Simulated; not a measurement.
Kinetic energies: the exact non-interacting value of the Kohn-Sham orbitals and orbital-free approximations, as 100 (|E| - |E exact|)/|E exact|, negative where the magnitude is too small. Species: Rb [Kr] 5s1; Zn [Ar] 3d10 4s2; Lr3+ [Rn] 5f14; Mn2+ [Ar] 3d5; Lu2+ [Xe] 4f14 6s1. All-electron calculation, non-relativistic Kohn-Sham, PBE, spin-polarised, spherical densities, point nucleus. Program: a radial shooting solver on a logarithmic mesh with Libxc functionals. Every spin shell is full or empty, so the densities are truly spherical. Functionals are evaluated on that one density, not self-consistently.

functional,Rb,Zn,Lr3+,Mn2+,Lu2+
exact (hartree),2938.12,1777.93,33555.6,1149.01,13851.1
Thomas-Fermi,-5.81,-6.35,-4.24,-6.62,-4.86
TF + vW/9,-0.71,-0.87,-0.63,-0.76,-0.76
TF + vW/5,+3.37,+3.52,+2.26,+3.94,+2.52
LC94,+0.05,-0.10,+0.04,-0.01,-0.04
revAPBEK,+0.34,+0.23,+0.18,+0.37,+0.13
Pearson,-1.04,-1.29,-0.76,-1.33,-0.93
PG1,+17.02,+18.48,+11.26,+20.34,+12.96
Ernzerhof,-0.37,-0.48,-0.45,-0.30,-0.54

Run times: 5 timed runs behind this took 0.11 to 0.24 s of wall time each (median 0.15 s), on one thread (processor not recorded).
